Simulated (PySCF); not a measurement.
**Computed structure and properties of [Gd(mal)]2+**

System: [Gd(mal)]2+ (singlet in the valence; each metal's 4f electrons, 7 of them, lie in its core potential, out of spins and levels); start: template (C2v). Method: PySCF 2.14.0, RKS PBE0, Gd lcecp-1-SVP with ECP53, O def2-SVP, C def2-SVP, H def2-SVP; non-relativistic Hamiltonian with scalar-relativistic core potentials where named; density fitting; no spin-orbit coupling.

Input of the relaxation:

```python
mol = gto.M(atom='''
Gd     0.00000     0.00000    -0.89447
O      1.40000    -0.00000     1.14353
O     -1.40000     0.00000     1.14353
C      1.24000    -0.00000     2.40353
C     -1.24000     0.00000     2.40353
C      0.00000     0.00000     3.06353
H      2.17000    -0.00000     3.00353
H     -2.17000     0.00000     3.00353
H      0.00000     0.00000     4.14353''',
    basis={'Gd': 'lcecp-1-SVP', 'O': 'def2-SVP', 'C': 'def2-SVP', 'H': 'def2-SVP'},
    ecp={'Gd': 'lcecp-1-SVP'},
    charge=2, spin=0)
mf = dft.RKS(mol, xc='PBE0')
mf.grids.atom_grid = (50, 194)  # f atoms: unpruned, at least (60, 302)
mf = mf.density_fit()  # fitting sets: Gd AutoAux, O def2-universal-JKFIT, C def2-universal-JKFIT, H def2-universal-JKFIT
mf.conv_tol = 1e-08; mf.max_cycle = 55
mf.kernel(dm0)  # dm0: converged density of the start geometry
# quasi-Newton relaxation in Cartesian coordinates to a largest gradient under 0.00045 Eh/bohr, steps kept in the point group
```

Run from Python with OMP_NUM_THREADS=2; the lines above give its settings. Where DIIS fails, smearing, a level shift and second-order steps follow.
It took 40 s on 2 threads of Arm Neoverse V1, with other jobs on the host, from the converged density of the start.

Course of the relaxation:

```tsv
step	energy above end (eV)	largest force component within the symmetry (eV/Å)
0	1.9048	5.751
1	0.9792	5.109
2	0.0649	1.695
3	0.0146	0.734
4	0.0007	0.085
5	0.0001	0.029
6	0.0000	0.015
7	0.0000	0.001
```

Relaxed geometry (C2v):

```xyz
9

Gd    0.0000    0.0000   -0.5293
O     1.3003    0.0000    1.0772
O    -1.3003    0.0000    1.0772
C     1.2173    0.0000    2.3767
C    -1.2173    0.0000    2.3767
C     0.0000    0.0000    3.0533
H     2.1759    0.0000    2.9180
H    -2.1759    0.0000    2.9180
H     0.0000    0.0000    4.1460
```

```csv
contact,Å
Gd1–O2 (mal),2.067
```

On the finer grid (75, 302):

```json
{
  "HOMO": "-16.89 eV",
  "LUMO": "-12.36 eV",
  "Dipole about the centre of mass": "0.25 D",
  "Set of Mulliken populations of Gd1 outside the core potential": "s 2.10, p 6.09, d 0.90, f 0.06",
  "D3(BJ) dispersion energy (not in the energies)": "-0.207 eV"
}
```

```json
{"atom": "Gd1", "Mulliken (e)": "1.85", "Löwdin (e)": "1.57", "spin (e)": "0.00"}
{"atom": "O2", "Mulliken (e)": "-0.42", "Löwdin (e)": "-0.16", "spin (e)": "0.00"}
{"atom": "O3", "Mulliken (e)": "-0.42", "Löwdin (e)": "-0.16", "spin (e)": "0.00"}
{"atom": "C4", "Mulliken (e)": "0.32", "Löwdin (e)": "0.27", "spin (e)": "0.00"}
{"atom": "C5", "Mulliken (e)": "0.32", "Löwdin (e)": "0.27", "spin (e)": "0.00"}
{"atom": "C6", "Mulliken (e)": "-0.13", "Löwdin (e)": "-0.08", "spin (e)": "0.00"}
{"atom": "H7", "Mulliken (e)": "0.17", "Löwdin (e)": "0.09", "spin (e)": "0.00"}
{"atom": "H8", "Mulliken (e)": "0.17", "Löwdin (e)": "0.09", "spin (e)": "0.00"}
{"atom": "H9", "Mulliken (e)": "0.16", "Löwdin (e)": "0.10", "spin (e)": "0.00"}
```

The 4f levels lie in the core potential and are missing. Their spin isn't counted.

On the grid (50, 194), as all that follows. Harmonic modes: a minimum; lowest 163 cm⁻¹ (negative: unstable), highest 3245 cm⁻¹, zero-point energy 1.573 eV.

Taking off one mal (charge -1, singlet; the rest: singlet) in vacuum, both parts rigid, costs 26.25 eV; the small basis without counterpoise inflates it. Most of it is the attraction of opposite charges; other ways to part are cheaper, and one spin state was tried for the rest.

Rigid scan of mal along the line from its metal:

| distance to the donors' midpoint (Å) | energy (eV) |
| --- | --- |
| 1.31 | 1.668 |
| 1.41 | 0.682 |
| 1.51 | 0.156 |
| 1.61 | 0.000 |
| 1.71 | 0.129 |
| 1.81 | 0.468 |
| 2.01 | 1.530 |

One start shape was tried, so this needn't be the lowest isomer.

An lcecp potential fixes the number of 4f electrons, so in runs with it no electron can move into or out of that shell.
